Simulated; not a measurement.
Geometry (Å), basis cc-pwCVTZ:
```xyz
5

B     -0.23132    -0.00707     0.79387
B      0.19450     0.00595    -0.66750
H     -0.56449    -0.01726     1.93727
H      0.34514     1.04103    -1.28389
H      0.40347    -1.01815    -1.28524
```

Output of a run of the program:

```
Functional definition: HF
integrals: 0.22 GiB planned
731 factors; integrals over basis functions are off by at most 1.6e-3 eV
mean field: 0.24 GiB planned
mean field evaluation 1: about -1387.0730 eV, gradient 1.6e1 eV
mean field evaluation 2: about -1387.0734 eV, gradient 1.6e1 eV
mean field evaluation 4: about -1388.4013 eV, gradient 2.1e0 eV
mean field evaluation 8: about -1388.4390 eV, gradient 2.2e-1 eV
mean field evaluation 16: about -1388.2442 eV, gradient 5.8e0 eV
mean field evaluation 32: about -1384.5255 eV, gradient 1.3e-3 eV
mean field -1388.43960390 eV, -51.0242143250 hartree, gradient 2.5e-6 eV, S^2 0.000000; 0 other end points of the search recorded, 0 dependent functions left out
2 core orbitals not correlated
reference -1388.43960390 eV, -51.0242143250 hartree; 5, 5 occupied and 121, 121 virtual orbitals, 731 factors
second order -6.23516349 eV of doubles, -0.00000000 eV of singles
coupled cluster: 0.44 GiB planned
cycle   1  -6.75364406 eV  change   -5.2e-1 eV  update   7.5e-2
cycle   2  -6.99796283 eV  change   -2.4e-1 eV  update   2.6e-2
cycle   3  -7.04327054 eV  change   -4.5e-2 eV  update   1.4e-2
cycle   4  -7.03977450 eV  change    3.5e-3 eV  update   5.1e-3
cycle   5  -7.03864791 eV  change    1.1e-3 eV  update   1.8e-3
cycle   6  -7.03847735 eV  change    1.7e-4 eV  update   6.8e-4
cycle   7  -7.03858853 eV  change   -1.1e-4 eV  update   2.1e-4
cycle   8  -7.03863978 eV  change   -5.1e-5 eV  update   7.4e-5
cycle   9  -7.03861803 eV  change    2.2e-5 eV  update   2.2e-5
cycle  10  -7.03861575 eV  change    2.3e-6 eV  update   7.4e-6
perturbative correction -0.31583673 eV, -0.0116067857 hartree
Total energy: -1395.79405637 eV, -51.2944854684 hartree
```

**Question.** Write an input that produces this run.

**Answer.** One answer among several that fit: 
Input:
```yaml
crystal:
  periodic: [false, false, false]
  atoms:
    - {symbol: B, position_ang: [-0.23132054, -0.00707101, 0.79386884]}
    - {symbol: B, position_ang: [0.19449812, 0.00594542, -0.66749799]}
    - {symbol: H, position_ang: [-0.56449004, -0.01725533, 1.93727311]}
    - {symbol: H, position_ang: [0.34513607, 1.04103276, -1.28389129]}
    - {symbol: H, position_ang: [0.40346607, -1.01814949, -1.28523605]}
basis:
  gaussian:
    orbitals: cc-pwCVTZ.json
total_charge: -1
magnetization: {spin_polarized: false}
correlation: {method: ccsd_t, electrons: outside_noble_gas}
```
A basis named .json is the Basis Set Exchange file of that set.
